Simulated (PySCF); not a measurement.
Molecule: `[GeH3][O]CC(C)=O`, C3H8GeO2.

Bonds (- single, = double, # triple, : aromatic): C1-C2, C2=O3, C2-C4, C4-O5, O5-Ge6. C1 carries H7, H8, H9; C4 carries H10, H11; Ge6 carries H12, H13, H14.

Frames of a GFN2-xTB Langevin trajectory at 300 K; GIAO PBE0/pcSseg-1 shieldings in PySCF 2.14.0 with density-fitted response routines, gas phase, non-relativistic; equivalent atoms averaged within each frame.

Referencing at the same level of theory: ¹³C (186.93 ppm), ¹H (31.72 ppm) vs TMS; ¹⁷O (336.08 ppm) against H2O; ⁷³Ge (1330.96 ppm) vs GeMe4. The references are static minima.

How do the shifts (ppm) fluctuate along the trajectory?

## Answers


| time (fs) | C2 | C4 | C1 | O3 | O5 | Ge6 | H12/H13/H14 | H10/H11 | H7/H8/H9 |
| --- | --- | --- | --- | --- | --- | --- | --- | --- | --- |
| optimised geometry | 218.0 | 73.2 | 26.7 | 620.4 | -14.0 | -70 | 5.15 | 4.64 | 2.13 |
| 250 | 220.1 | 77.8 | 24.3 | 673.1 | 3.3 | -71 | 5.42 | 5.35 | 2.26 |
| 425 | 234.3 | 87.1 | 23.3 | 646.5 | 2.3 | -68 | 5.04 | 5.58 | 1.98 |
| 625 | 207.2 | 79.2 | 21.2 | 611.9 | 2.3 | -63 | 5.69 | 5.61 | 1.62 |
| 800 | 212.9 | 72.6 | 30.0 | 603.3 | 17.5 | -70 | 5.33 | 5.37 | 1.90 |
| 1000 | 234.5 | 79.1 | 30.7 | 638.6 | 6.0 | -92 | 4.88 | 4.27 | 2.28 |
| mean of frames | 221.8 | 79.2 | 25.9 | 634.7 | 6.3 | -73 | 5.27 | 5.24 | 2.01 |
| standard deviation | 12.4 | 5.2 | 4.2 | 28.0 | 6.5 | 11 | 0.32 | 0.55 | 0.27 |

5 frames give an uncertainty of the mean of about the standard deviation over 2.2 at best, since frames this close in time may not be independent; classical motion lacks zero-point vibration, and the reference would need the same averaging.

Timing: 6 timed runs behind this (PBE0/pcSseg-1 NMR shielding; inputs of 14 atoms) took 15 to 19 s of wall time each (median 15 s), on one thread of Intel Xeon 6975P-C. The hosts were shared, so the times are rough.
